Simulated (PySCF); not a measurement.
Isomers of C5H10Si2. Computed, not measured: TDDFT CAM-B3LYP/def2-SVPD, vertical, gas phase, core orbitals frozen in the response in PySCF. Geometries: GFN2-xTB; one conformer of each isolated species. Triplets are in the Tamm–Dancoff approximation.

A. `CC1=C[SiH2]C=C[SiH2]1`
B. `C=C1C=CC[Si@H]1[SiH3]`
C. `[SiH3]CC1=CC=C[SiH2]1`

Lowest singlet levels (six at most, fewer where fewer were computed) with oscillator strengths:

1. 225 nm (f 0.368); 212 nm (f 0.017); 205 nm (f 0.004); 204 nm (f 0.017); 188 nm (f 0.006); 185 nm (f 0.013); T1 3.15 eV
2. 214 nm (f 0.000); 204 nm (f 0.003); 195 nm (f 0.023); 189 nm (f 0.088); 177 nm (f 0.309); 176 nm (f 0.000); T1 4.12 eV
3. 304 nm (f 0.116); 221 nm (f 0.000); 214 nm (f 0.000); 208 nm (f 0.003); 195 nm (f 0.002); 191 nm (f 0.001); T1 2.47 eV

Problem. Match each spectrum to its molecule.

Solution. 1 = B, 2 = A, 3 = C.
- A: S1 at 5.79 eV, HOMO-1→LUMO (85%); Löwdin shares by element: HOMO carbon 65% or more, silicon 8% or more (atoms not listed hold the other 28%); LUMO carbon 51% or more, silicon 18% (atoms not listed hold the other 32%); HOMO -8.82 and LUMO 0.43 eV; point group Cs, 2 of its 6 listed states under f = 0.0005.
- B: S1 at 5.51 eV, HOMO→LUMO (95%); Löwdin shares by element: HOMO carbon 80% or more (atoms not listed hold the other 20%); LUMO carbon 74% or more (atoms not listed hold the other 26%); HOMO -7.74 and LUMO 0.25 eV.
- C: S1 at 4.08 eV, HOMO→LUMO (98%); Löwdin shares by element: HOMO carbon 77% or more (atoms not listed hold the other 23%); LUMO carbon 69% or more (atoms not listed hold the other 31%); HOMO -7.45 and LUMO -0.30 eV.

Timing: 3 timed runs behind this (TDDFT CAM-B3LYP/def2-SVPD; inputs of 17 atoms) took 34 to 56 s of wall time each, on one thread of AMD EPYC 9R45 or Arm Neoverse V2 (where recorded). Some hosts were shared, so the times are rough.
